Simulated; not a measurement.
`F[C]1=C[BH][AlH]1` + H₂ → `[BH]1C=[CH][AlH]1` + H–F at 600 K and 1 bar (hydrogenolysis of a C–F bond).

Program: an electronic-structure code. Geometries: PBE0-D4/def2-TZVP. ΔE: electronic, gas phase. CBS: MP2 limit from def2 TZ/QZ plus the TZ coupled-cluster correction, frozen cores. This one scheme is used for every species.

```csv
species,CCSD(T)/CBS energy (Eh),H − E (kJ/mol),S (J/(mol·K))
`F[C]1=C[BH][AlH]1`,-444.43245,163.5,392.3
H₂,-1.17544,43.9,150.8
`[BH]1C=[CH][AlH]1`,-345.23894,177.4,361.1
H–F,-100.39570,42.3,194.0
```

H − E and S are ideal-gas, rigid-rotor, harmonic terms from PBE0-D4/def2-TZVP, for one conformer and one mirror image of each species. For small species the MP2-based limit differs from directly extrapolated CCSD(T) by up to some mEh (0.8 for H₂); such offsets cancel only in part. 1 Eh = 2625.50 kJ/mol, R = 8.31446 J/(mol·K).

Task: By hand: ΔE, ΔH, ΔS and ΔG.

Result: ΔE = (-345.23894) + (-100.39570) − (-444.43245) − (-1.17544) = -0.02675 Eh = -70.2 kJ/mol. Δ(H − E) = 177.4 + 42.3 − 163.5 − 43.9 = 12.3, so ΔH = -57.9 kJ/mol. ΔS = 361.1 + 194.0 − 392.3 − 150.8 = 12.0 J/(mol·K). ΔG = -57.9 − 600 × (12.0)/1000 = -65.1 kJ/mol.

Task: By hand: the equilibrium constant, and the temperature at which ΔG would vanish if ΔH and ΔS stayed fixed.

Result: log₁₀ K = −ΔG/(RT ln 10) = 5.7. ΔH and −TΔS have one sign here, so there is no such temperature.

The number of gas molecules stays the same, so ΔS is small and ΔH decides. A doubt of 5 kJ/mol in ΔE shifts log₁₀ K by 0.4 here. Other conformers and mirror images would add mixing entropy, several J/(mol·K) or more a flexible species. These are equilibria of isolated gas molecules and say nothing of rates. Largest T1 diagnostic: 0.014 (customary marks: 0.02 for closed shells, 0.045 for open ones).

ΔS is within the doubt of such terms, so its sign, and with it that verdict, could turn.

Wall times of runs on species here (2 to 8 atoms): PBE0-D4/def2-TZVP relaxation (4 runs), 0.15 to 34 s each; PBE0-D4/def2-TZVP vibrational analysis (4 runs), 0.15 s to 2.4 min each. They ran on 2 threads of Arm Neoverse V1 or Intel Xeon Platinum 8581C (where recorded). Some hosts were shared, and the program was a development build.
